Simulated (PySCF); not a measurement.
Zn(SH)(SiH3) (H₄SSiZn), SMILES [SiH3][Zn][SH]. Atoms are numbered in the order given.

```xyz
7

Zn     0.0034     0.0435    -0.0578
S      0.6199     1.3642    -1.6965
H      1.9007     1.3905    -1.2608
Si    -0.6740    -1.3837     1.7009
H     -1.6622    -2.4057     1.2286
H     -1.3162    -0.6203     2.8183
H      0.4936    -2.1243     2.2785
```

The structure is a stationary point at PBE0-D3(BJ)/def2-SVP. The values are those of a single conformer.

The numbers are results of B3LYP/def2-TZVPD (PySCF), not measurements.

Mulliken values depend strongly on the basis, most of all with diffuse functions as here. ESP charges are fitted to the potential on shells at 1.4 to 2.0 van der Waals radii. Atomic charges (e):

```tsv
atom	meta-Löwdin	Mulliken	IAO	ESP fit
Zn1	0.97	0.01	1.08	0.48
S2	-0.70	-0.28	-0.75	-0.42
H3	0.09	0.13	?	0.13
Si4	-0.14	0.50	?	-0.19
H5	-0.08	-0.12	?	0.01
H6	-0.08	-0.12	?	0.00
H7	-0.08	-0.12	?	-0.01
```

Fill in the missing entries. (Estimate from the structure and the level; the computed values follow.)


- H3, IAO: 0.09
- Si4, IAO: -0.10
- H5, IAO: -0.10
- H6, IAO: -0.11
- H7, IAO: -0.10
